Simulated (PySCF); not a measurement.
trans-1,3,3,3-tetrafluoropropene cation (C3H2F4), SMILES F/C=C/C(F)(F)F (connectivity only; charge and spin as stated), charge +1, multiplicity 2.

Coordinates come from a PBE-D3(BJ)/def2-SVP optimisation. The multiplicity is an assumed one; no other spin state was optimised.

Two levels are set side by side: PBE/def2-TZVP (PySCF) and PBE0/def2-TZVP (PySCF). Same geometry, gas phase. Differences are taken from unrounded values.

| quantity | PBE |
|---|---|
| α-spin orbital gap (eV) | 4.89 |
| β-spin orbital gap (eV) | 1.67 |
| mean polarisability (bohr³) | 40.6 |

Task: These are the PBE values. What does PBE0 give? (Estimate from the structure and the level; the computed values follow.)

Result: 
```tsv
quantity	PBE0	PBE minus PBE0
α-spin orbital gap (eV)	7.36	-2.47
β-spin orbital gap (eV)	4.55	-2.88
mean polarisability (bohr³)	36.5	4.1
```

Loosely held outer electrons make PBE densities more polarisable. Differences between two approximate levels are no errors against the true value.

Rough cost on one machine, each run with all the roots and properties that it gave: PBE0 against PBE within a factor of 2.
